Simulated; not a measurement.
Stepwise reaction of `B[SiH2]B` with methanol, as a gas-phase model of exchange steps in deposition or etching. ΔE in kJ/mol; ΔG adds harmonic PBE0-D4 terms to CCSD(T)/CBS, at 1 bar.

Isolated molecules relaxed with PBE0-D4/def2-TZVP; ΔE leaves out vibrations. CCSD(T)/CBS adds triple-zeta CCSD(T) − MP2 to the extrapolated MP2 energy (def2 sets, frozen cores). This one scheme is used for every species. Functionals use def2-TZVPP. B3LYP here is the variant with VWN-RPA as its local correlation; programs differ in this. One conformer a species, not always the lowest.

```csv
step,reaction,PBE-D4,B3LYP-D4,ωB97M-V,CCSD(T)/CBS,ΔG(600 K)
2,`B[SiH2]OC` + CH₃OH → `CO[SiH2]OC` + BH₃,-111.8,-133.9,-135.9,-133.5,-121.6
```

Q: Give the row of step 1, `B[SiH2]B` + CH₃OH → `B[SiH2]OC` + BH₃. (Estimate.)

A: The calculation gave: 
```tsv
step	reaction	PBE-D4	B3LYP-D4	ωB97M-V	CCSD(T)/CBS	ΔG(600 K)
1	`B[SiH2]B` + CH₃OH → `B[SiH2]OC` + BH₃	-69.6	-96.5	-98.2	-94.6	-89.8
```

Q: By hand: ΔE of the 2 steps together at CCSD(T)/CBS.

A: (-94.6) + (-133.5) = -228.1 kJ/mol, or -114.0 kJ/mol a step.

In ΔE each step is lower than the one before. All are downhill at CCSD(T)/CBS. ΔG lies between -121.6 and -89.8 kJ/mol a step. PBE-D4 differs from CCSD(T)/CBS by 21.7 to 25.0 kJ/mol a step. Isolated molecules leave out the surface, adducts and barriers. Largest T1 diagnostic: 0.015.

Wall-clock times of runs on species here (4 to 13 atoms): PBE-D4/def2-TZVPP single point (5 runs), 0.65 to 2.9 s each; PBE0-D4/def2-TZVP vibrational analysis (5 runs), 3.5 s to 3.4 min each. They ran on 2 to 4 threads of various Arm Neoverse and Intel Xeon processors (where recorded). Some hosts were shared, and the program was a development build.
